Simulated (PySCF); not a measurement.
Compound: C₃H₁₀SSi.
Numbering: `[CH3:1][S:2][CH2:3][CH2:4][SiH3:5]` (hydrogens: H6, H7, H8 on C1; H9, H10 on C3; H11, H12 on C4; H13, H14, H15 on Si5)

Geometry (PBE0-D3(BJ)/def2-SVP, Å), atoms numbered from 1 in this order:
```xyz
15
C3H10SSi angstrom
C     -2.7214   -0.1259   -0.0263
S     -1.7773   -1.1770    1.0944
C     -0.1287   -1.0743    0.3390
C      0.5546    0.2811    0.4555
Si     2.2975    0.3101   -0.2737
H     -2.3823    0.9207   -0.0014
H     -3.7654   -0.1562    0.3159
H     -2.6818   -0.5027   -1.0600
H      0.4526   -1.8509    0.8623
H     -0.2043   -1.3977   -0.7131
H     -0.0343    1.0596   -0.0595
H      0.6055    0.5847    1.5146
H      2.2538   -0.0198   -1.7329
H      2.9120    1.6627   -0.1073
H      3.1648   -0.7011    0.4077
```

Jobs on this species (15 atoms, 58 electrons) with PySCF (density fitting). Hardware of each: one thread of an Intel Xeon Platinum 8488C, on a shared host. Other jobs ran on the host; a repeat could differ by tens of per cent or more. Peak memory is the resident size of the whole Python process, interpreter and libraries included.

```tsv
level and settings	work	basis functions	SCF cycles	wall time	peak memory
KT2/pcSseg-1	shieldings	149	?	?	?
BLYP/pcSseg-1	shieldings	149	?	?	?
PBE0/cc-pVDZ	shieldings, charges and field gradients	128	12	15 s	0.72 GiB
LDA/pcSseg-1	shieldings	149	13	27 s	0.84 GiB
BP86/pcSseg-1	shieldings	149	14	29 s	0.81 GiB
HF/def2-SVPD	10 singlets by TDHF, 4 Tamm–Dancoff triplets, polarisability, ΔSCF ions	191	10	15 s	0.75 GiB
PBE0/def2-SVP	shieldings, charges and field gradients	128	12	18 s	0.66 GiB
KT3/pcSseg-1	shieldings	149	14	28 s	0.81 GiB
PBE0/pcSseg-0	shieldings, charges and field gradients	73	12	7.3 s	0.48 GiB
```

Problem. Fill in the missing figures.

Solution. 
- KT2/pcSseg-1; shieldings: 31 s, 0.81 GiB, 14 SCF cycles
- BLYP/pcSseg-1; shieldings: 29 s, 0.80 GiB, 14 SCF cycles

Problem. What do all jobs in the table cost together?

Solution. About 3.3 min; the longest takes about 16 % of that, and about 4.2 times as long as the shortest.
